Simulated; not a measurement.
Reactions of C$_{5}$H$_{8}$ (`CC1(C)C=C1`).

Program: an electronic-structure code. Geometries: PBE0-D4/def2-TZVP. ΔE: electronic, gas phase. CBS: MP2 limit from def2 TZ/QZ plus the TZ coupled-cluster correction, frozen cores. This one scheme is used for every species, atoms too. For atomizations the MP2-based limit and the directly extrapolated one differ by several kJ/mol either way, and by 10 to 25 for some Ge, Se and Sn compounds, so smaller differences from it don't rank the levels. Functionals use def2-TZVPP. Open shells (•) are unrestricted, without spin–orbit coupling. Spin–orbit coupling would lower the free atoms: a little for C. def2 core potentials past Kr. Bonds to Ga, Ge, I are less sure, by a few kJ/mol each and by 10 to 20 or more in all where they break to atoms, as the def2 sets lack core-valence functions. Scalar relativity is left out up to krypton. One conformer a species, not always the lowest.

```json
{"reaction": "`CC1(C)C=C1` + H₂O → `CC1(O)C=C1` + CH₄", "B2PLYP (eV)": "0.05", "PBE-D4 (eV)": "0.04", "CCSD(T)/CBS(def2) (eV)": "0.16"}
{"reaction": "`CC1(C)C=C1` + `[OH][Ga]([F])[F]` → `C[O][Ga]([F])[F]` + `CC1C=C1`", "B2PLYP (eV)": "0.68", "PBE-D4 (eV)": "0.71", "CCSD(T)/CBS(def2) (eV)": "0.75"}
{"reaction": "`CC1(C)C=C1` + `CC(=N)O` → `COC(C)=N` + `CC1C=C1`", "B2PLYP (eV)": "0.52", "PBE-D4 (eV)": "0.55", "CCSD(T)/CBS(def2) (eV)": "0.57"}
{"reaction": "`CC1(C)C=C1` + `[AlH3]` → `C[C]1([AlH2])C=C1` + CH₄", "B2PLYP (eV)": "-0.28", "PBE-D4 (eV)": "-0.30", "CCSD(T)/CBS(def2) (eV)": "-0.27"}
{"reaction": "`CC1(C)C=C1` + H₂ → `CC1C=C1` + CH₄", "B2PLYP (eV)": "-0.69", "PBE-D4 (eV)": "-0.59", "CCSD(T)/CBS(def2) (eV)": "-0.60"}
{"reaction": "`CC1(C)C=C1` + `[NH2][GeH2][NH2]` → `C[NH][GeH2][NH2]` + `CC1C=C1`", "B2PLYP (eV)": "0.50", "PBE-D4 (eV)": "0.50", "CCSD(T)/CBS(def2) (eV)": "0.54"}
{"reaction": "`CC1(C)C=C1` → `CC1C=C1` + `[CH2]` (triplet)", "B2PLYP (eV)": "4.49", "PBE-D4 (eV)": "4.67", "CCSD(T)/CBS(def2) (eV)": "4.62"}
{"reaction": "`CC1(C)C=C1` + HI → `CI` + `CC1C=C1`", "B2PLYP (eV)": "0.10", "PBE-D4 (eV)": "0.13", "CCSD(T)/CBS(def2) (eV)": "0.11"}
{"reaction": "`CC1(C)C=C1` → 5 C• + 8 H•", "B2PLYP (eV)": "54.79", "PBE-D4 (eV)": "56.75", "CCSD(T)/CBS(def2) (eV)": "55.19"}
```

Largest T1 diagnostic: 0.015, for `[OH][Ga]([F])[F]`.

Wall times of runs on species here (2 to 13 atoms): PBE-D4/def2-TZVPP single point (17 runs), 0.1 to 7 s each; PBE0-D4/def2-TZVPP single point (17 runs), 0.05 to 7 s each; PBE0-D4/def2-TZVP relaxation (17 runs), 0.15 s to 2 min each; CCSD(T)/def2-TZVPP single point (17 runs), 0.1 s to 3.3 min each; PBE0-D4/def2-TZVP vibrational analysis (15 runs), 0.15 s to 5.2 min each. They ran on 2 to 4 threads of various AMD EPYC, Arm Neoverse and Intel Xeon processors (where recorded). Some hosts were shared, and the program was a development build.
